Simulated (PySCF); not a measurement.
C$_{7}$H$_{8}$, charge -1, doublet (typed; the unrestricted solution is spin-contaminated), at a GFN2-xTB geometry (a state made from the parent by changing its charge; the spin is typed, not shown lowest) (in this run its highest filled SCF level lies above zero, so its values depend strongly on the basis, on diffuse functions most of all); PySCF with MP2/STO-3G.

A correct input:

The PySCF input:
```python
from pyscf import gto, scf, mp

mol = gto.M(
    atom='''
C    -2.416150   -0.094238   -0.000848
C    -0.904629   -0.032080    0.012488
C    -0.180971   -1.200773    0.176516
C     1.273239   -1.147626    0.163758
C     1.893633    0.071219   -0.010766
C     1.180912    1.241993   -0.173673
C    -0.273254    1.185434   -0.160526
H    -2.851402    0.855061    0.317618
H    -2.783135   -0.881669    0.660882
H    -2.787148   -0.308966   -1.008517
H    -0.680882   -2.155182    0.314366
H     1.844196   -2.062908    0.291198
H     2.986479    0.112129   -0.020013
H     1.679740    2.197100   -0.310301
H    -0.844518    2.100859   -0.286926
''',
    basis='sto-3g',
    charge=-1,
    spin=1,
    verbose=4,
)

mf = scf.UHF(mol)
mf.kernel()

pt = mp.MP2(mf)
pt.kernel()
print('E(MP2) = %.10f' % pt.e_tot)
```

It converges to -266.62271 Eh.

Edit:
```diff
 mf = scf.UHF(mol)
-mf.kernel()
```

What does the program do after this edit?

The SCF wasn't run ahead of the correlated step. The program accepts it and gives the same energy as the correct input, -266.62271 Eh, so here the slip does no harm.

Edit:
```diff
     spin=1,
+    unit='Bohr',
 )
```

What happens when this is run?

unit='Bohr' was typed over coordinates in ångström. The run ends without an error, but with the wrong result: -248.16216 Eh against -266.62271 Eh for the correct input (18.46 Eh). Signs: nuclear repulsion 506.28 Eh in place of 267.91 Eh; <S^2> 0.75 in place of 0.92; MP2 correlation energy -0.1796 Eh in place of -0.3637 Eh.

Edit:
```diff
     atom='''
-C    -2.416150   -0.094238   -0.000848
-C    -0.904629   -0.032080    0.012488
-C    -0.180971   -1.200773    0.176516
-C     1.273239   -1.147626    0.163758
-C     1.893633    0.071219   -0.010766
-C     1.180912    1.241993   -0.173673
-C    -0.273254    1.185434   -0.160526
-H    -2.851402    0.855061    0.317618
-H    -2.783135   -0.881669    0.660882
-H    -2.787148   -0.308966   -1.008517
-H    -0.680882   -2.155182    0.314366
-H     1.844196   -2.062908    0.291198
-H     2.986479    0.112129   -0.020013
-H     1.679740    2.197100   -0.310301
-H    -0.844518    2.100859   -0.286926
+C    -2.41615025   -0.09423761   -0.00084847
+C    -0.90462916   -0.03208013    0.01248811
+C    -0.18097146   -1.20077251    0.17651586
+C     1.27323905   -1.14762615    0.16375845
+C     1.89363258    0.07121865   -0.01076607
+C     1.18091207    1.24199321   -0.17367270
+C    -0.27325447    1.18543425   -0.16052647
+H    -2.85140215    0.85506076    0.31761786
+H    -2.78313519   -0.88166934    0.66088217
+H    -2.78714768   -0.30896622   -1.00851697
+H    -0.68088180   -2.15518212    0.31436607
+H     1.84419607   -2.06290847    0.29119789
+H     2.98647873    0.11212851   -0.02001269
+H     1.67974013    2.19709992   -0.31030067
 ''',
```

Predict the outcome of the edited job.

The line of atom 15 (H) was lost. The program stops before any SCF cycle: `RuntimeError: Electron number 50 and spin 1 are not consistent`.

Edit:
```diff
     charge=-1,
-    spin=1,
+    spin=3,
 )
```

What happens when this is run?

The spin was typed as 3, another state of the same parity. The run doesn't converge: `SCF not converged.`.
